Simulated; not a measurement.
Input (B3LYP-D3(BJ)/def2-TZVP):

Input:
```yaml
crystal:
  periodic: [false, false, false]
  atoms:
    - {symbol: F, position_ang: [-0.89057474, -1.27322124, -0.24797062]}
    - {symbol: As, position_ang: [0.08678798, 0.12407751, 0.02416515]}
    - {symbol: F, position_ang: [1.73539527, -0.60398716, 0.07682291]}
    - {symbol: F, position_ang: [-1.16304310, 1.42225755, 0.08254218]}
basis:
  gaussian:
    orbitals: def2-TZVP
hamiltonian:
  xc: b3lyp
  dispersion: d3bj
magnetization: {spin_polarized: true, initial_magnetization: 2}
phonons: {temperatures: {t_min: 298.15, t_max: 298.15, t_step: 100}}
```

Output:

```
WARN dft: RAYON_NUM_THREADS=1 ignored (pool sized by the plan → 1); use --threads N
Functional definition: B3LYP
integrals: 0.05 GiB planned
884 factors; their error is unknown
mean field: 0.74 GiB planned
mean field evaluation 1: about -68990.6497 eV, gradient 4.0e1 eV
mean field evaluation 2: about -68976.9357 eV, gradient 8.0e1 eV
mean field evaluation 4: about -68995.0840 eV, gradient 3.1e0 eV
mean field evaluation 8: about -68995.3353 eV, gradient 1.0e-1 eV
mean field evaluation 16: about -68995.3353 eV, gradient 2.4e-5 eV
mean field -68995.33534064 eV, -2535.5318070504 hartree, gradient 2.4e-5 eV, S^2 2.006033; 0 other end points of the search recorded, 0 dependent functions left out
the calculation of the forces begins
reference -68995.33550562 eV, -2535.5318131134 hartree; 31, 29 occupied and 110, 112 virtual orbitals, 884 factors
these checks for a lower state are left out or cut short: stability, starts, cluster_reference, orbital_swaps, neighbouring_geometries, increment
integrals: 0.05 GiB planned
884 factors; their error is unknown
mean field: 0.74 GiB planned
mean field -68995.33530138 eV, -2535.5318056078 hartree, gradient 2.5e-6 eV, S^2 2.006030; 0 other end points of the search recorded, 0 dependent functions left out
the calculation of the forces begins
reference -68995.33546635 eV, -2535.5318116702 hartree; 31, 29 occupied and 110, 112 virtual orbitals, 884 factors
these checks for a lower state are left out or cut short: stability, starts, cluster_reference, orbital_swaps, neighbouring_geometries, increment
integrals: 0.05 GiB planned
884 factors; their error is unknown
mean field: 0.74 GiB planned
mean field evaluation 32: about -68995.3353 eV, gradient 2.5e-6 eV
mean field -68995.33531900 eV, -2535.5318062553 hartree, gradient 2.5e-6 eV, S^2 2.006036; 0 other end points of the search recorded, 0 dependent functions left out
the calculation of the forces begins
reference -68995.33548400 eV, -2535.5318123188 hartree; 31, 29 occupied and 110, 112 virtual orbitals, 884 factors
these checks for a lower state are left out or cut short: stability, starts, cluster_reference, orbital_swaps, neighbouring_geometries, increment
integrals: 0.05 GiB planned
884 factors; their error is unknown
mean field: 0.74 GiB planned
mean field -68995.33527230 eV, -2535.5318045389 hartree, gradient 2.5e-6 eV, S^2 2.006030; 0 other end points of the search recorded, 0 dependent functions left out
the calculation of the forces begins
reference -68995.33543729 eV, -2535.5318106023 hartree; 31, 29 occupied and 110, 112 virtual orbitals, 884 factors
these checks for a lower state are left out or cut short: stability, starts, cluster_reference, orbital_swaps, neighbouring_geometries, increment
integrals: 0.05 GiB planned
884 factors; their error is unknown
mean field: 0.73 GiB planned
mean field -68995.33526928 eV, -2535.5318044282 hartree, gradient 2.6e-6 eV, S^2 2.006036; 0 other end points of the search recorded, 0 dependent functions left out
the calculation of the forces begins
reference -68995.33543425 eV, -2535.5318104907 hartree; 31, 29 occupied and 110, 112 virtual orbitals, 884 factors
these checks for a lower state are left out or cut short: stability, starts, cluster_reference, orbital_swaps, neighbouring_geometries, increment
integrals: 0.05 GiB planned
884 factors; their error is unknown
mean field: 0.74 GiB planned
mean field -68995.33532534 eV, -2535.5318064884 hartree, gradient 2.5e-6 eV, S^2 2.006021; 0 other end points of the search recorded, 0 dependent functions left out
the calculation of the forces begins
reference -68995.33549032 eV, -2535.5318125511 hartree; 31, 29 occupied and 110, 112 virtual orbitals, 884 factors
these checks for a lower state are left out or cut short: stability, starts, cluster_reference, orbital_swaps, neighbouring_geometries, increment
integrals: 0.05 GiB planned
884 factors; their error is unknown
mean field: 0.74 GiB planned
mean field -68995.33533406 eV, -2535.5318068086 hartree, gradient 2.6e-6 eV, S^2 2.006044; 0 other end points of the search recorded, 0 dependent functions left out
the calculation of the forces begins
reference -68995.33549904 eV, -2535.5318128718 hartree; 31, 29 occupied and 110, 112 virtual orbitals, 884 factors
these checks for a lower state are left out or cut short: stability, starts, cluster_reference, orbital_swaps, neighbouring_geometries, increment
integrals: 0.05 GiB planned
884 factors; their error is unknown
mean field: 0.74 GiB planned
mean field evaluation 64: about -68995.1116 eV, gradient 1.4e-4 eV
mean field -68995.33533008 eV, -2535.5318066623 hartree, gradient 2.5e-6 eV, S^2 2.006051; 0 other end points of the search recorded, 0 dependent functions left out
the calculation of the forces begins
reference -68995.33549507 eV, -2535.5318127256 hartree; 31, 29 occupied and 110, 112 virtual orbitals, 884 factors
these checks for a lower state are left out or cut short: stability, starts, cluster_reference, orbital_swaps, neighbouring_geometries, increment
integrals: 0.05 GiB planned
884 factors; their error is unknown
mean field: 0.73 GiB planned
mean field -68995.33530536 eV, -2535.5318057541 hartree, gradient 2.5e-6 eV, S^2 2.006014; 0 other end points of the search recorded, 0 dependent functions left out
the calculation of the forces begins
reference -68995.33547033 eV, -2535.5318118167 hartree; 31, 29 occupied and 110, 112 virtual orbitals, 884 factors
Total energy: -68995.42122365 eV, -2535.5349631928 hartree
Atom 0 at    -0.890575    -1.273221    -0.247971 Å, force    -0.000140    -0.000199    -0.000039 eV/Å
Atom 1 at     0.086788     0.124078     0.024165 Å, force     0.000430     0.000615     0.000120 eV/Å
Atom 2 at     1.735395    -0.603987     0.076823 Å, force     0.000296    -0.000516    -0.000041 eV/Å
Atom 3 at    -1.163043     1.422258     0.082542 Å, force    -0.000587     0.000101    -0.000040 eV/Å
Dipole moment:     0.101587     0.145236     0.028286 e Å
Vibrations: 119.57 228.12 252.09 529.17 532.57 699.10 cm⁻¹, zero-point energy 0.146340 eV
```
